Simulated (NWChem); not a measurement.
```json
[
 {"": "A", "SMILES": "[O]=[W](=[NH])([CH3])[F]", "formula": "CH4FNOW", "geometry optimised at": "PBE0/def2-SVP"},
 {"": "B", "SMILES": "[OH][Sn][NH2]", "formula": "SnNH3O, singlet", "geometry optimised at": "PBE0/def2-SVP"},
 {"": "C", "SMILES": "[NH]=[Mo]([OH])(=[S])[Cl]", "formula": "MoNH2SOCl", "geometry optimised at": "PBE0/def2-SVP"},
 {"": "D", "SMILES": "[Cl][Ta]([OH])([Cl])=[O]", "formula": "TaHO2Cl2", "geometry optimised at": "PBE0/def2-SVP"}
]
```

Question: Rank by dipole moment, lowest first, as NWChem gives it at B97-2/def2-SVP; def2 core potentials past Kr. Flexible species stand in one conformer each, which need not be the lowest.

Answer: A (2.10 D), B (2.38 D), D (2.67 D), C (3.51 D)
